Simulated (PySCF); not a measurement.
Fill in the blanks.

Compound: C8H10OSe.
SMILES with atom numbers: `[CH3:1][O:2][c:3]1[cH:4][cH:5][c:6]([Se:7][CH3:8])[cH:9][cH:10]1` (hydrogens: H11, H12, H13 on C1; H14 on C4; H15 on C5; H16, H17, H18 on C8; H19 on C9; H20 on C10)

Structure used (PBE0-D3(BJ)/def2-SVP), in Å, numbered top down from 1:
```xyz
20
C8H10OSe angstrom
C     -3.1777    0.0636   -0.3297
O     -2.0477   -0.2817   -1.0771
C     -0.8266   -0.0241   -0.5618
C      0.2719   -0.3895   -1.3481
C      1.5690   -0.1653   -0.9049
C      1.8033    0.4315    0.3402
Se     3.5358    0.7894    1.0475
C      4.6368    0.0737   -0.3717
C      0.7036    0.7938    1.1218
C     -0.6008    0.5729    0.6836
H     -3.2274    1.1499   -0.1339
H     -4.0520   -0.2278   -0.9258
H     -3.2130   -0.4708    0.6368
H      0.0828   -0.8543   -2.3177
H      2.3989   -0.4630   -1.5475
H      4.4593   -1.0020   -0.5075
H      4.4712    0.6131   -1.3143
H      5.6759    0.2275   -0.0507
H      0.8580    1.2602    2.0988
H     -1.4313    0.8704    1.3244
```

```csv
property,level,value
"rotational constants A, B, C",PBE0-D3(BJ)/def2-SVP,"3.387, 0.403, 0.362 GHz"
dipole moment,CAM-B3LYP/def2-SVPD,0.90 D
HOMO energy,CAM-B3LYP/def2-SVPD,-6.75 eV
LUMO energy,CAM-B3LYP/def2-SVPD,0.65 eV
lowest singlet excitation,TDDFT CAM-B3LYP/def2-SVPD,"4.52 eV (274 nm, f = 0.001)"
strongest line among the 10 lowest singlet transitions,TDDFT CAM-B3LYP/def2-SVPD,?
lowest triplet excitation (Tamm–Dancoff),TDA CAM-B3LYP/def2-SVPD,3.65 eV
static isotropic polarisability,CAM-B3LYP/def2-SVPD,?
vertical ionisation energy,ΔSCF CAM-B3LYP/def2-SVPD,?
electronic spatial extent ⟨r²⟩ about the centre of nuclear charge,CAM-B3LYP/def2-SVPD,2801 bohr²
13C chemical shifts (computed TMS as zero) by class,GIAO PBE0/pcSseg-1,"161.6 (C3), 136.7 (C6), 131.3 (C5/C9), 118.1 (C4/C10), 53.8 (C1), 12.5 (C8) ppm"
1H chemical shifts (computed TMS as zero) by class,GIAO PBE0/pcSseg-1,"7.02 (H15/H19), 6.82 (H14/H20), 3.62 (H11/H12/H13), 2.08 (H16/H17/H18) ppm"
"isotropic shieldings of nuclei other than C and H, by class",GIAO PBE0/pcSseg-1,"237 (O2), 1590 (Se7) ppm"
```

Electronic properties: PySCF, gas phase, density fitting. One conformer (not necessarily the lowest) at the PBE0-D3(BJ)/def2-SVP geometry, without solvent or vibrations. The calculation is non-relativistic and has no spin–orbit coupling, an omission that weighs most on selenium. Atoms bound to Se lack the heavy atom's spin–orbit term in their shielding, so their NMR values are less reliable. NMR classes are plain means over equivalent atoms (diastereotopic ones count apart unless rotation or inversion swaps them), as if these changed places fast; in this geometry the members of some classes differ.

**Question.** Give the vertical ionisation energy.

**Answer.** 7.38 eV.

**Question.** Give the strongest line among the 10 lowest singlet transitions.

**Answer.** S3 at 5.17 eV (240 nm, f = 0.331).

**Question.** The static isotropic polarisability?

**Answer.** 130.7 au.

The polarisability is 19.37 Å³ as a volume (1 au = 0.148185 Å³), or 1.31 au for each of the 100 electrons. In wavenumbers S1 is 36500 cm⁻¹ (1 eV = 8065.54 cm⁻¹). The dipole equals about 3.0 × 10⁻³⁰ C·m (1 D = 3.33564 × 10⁻³⁰ C·m). The principal polarisabilities are 81.8, 123.1 and 187.2 au; their mean is the isotropic value.

Wall times with 20 atoms in the input: PBE0/pcSseg-1 NMR shielding, 68 s; PBE0-D3(BJ)/def2-SVP geometry optimisation, 2.8 min; TDDFT CAM-B3LYP/def2-SVPD, 5.2 min. They ran on one thread (processor not recorded). The times give a sense of scale, and aren't a controlled comparison.
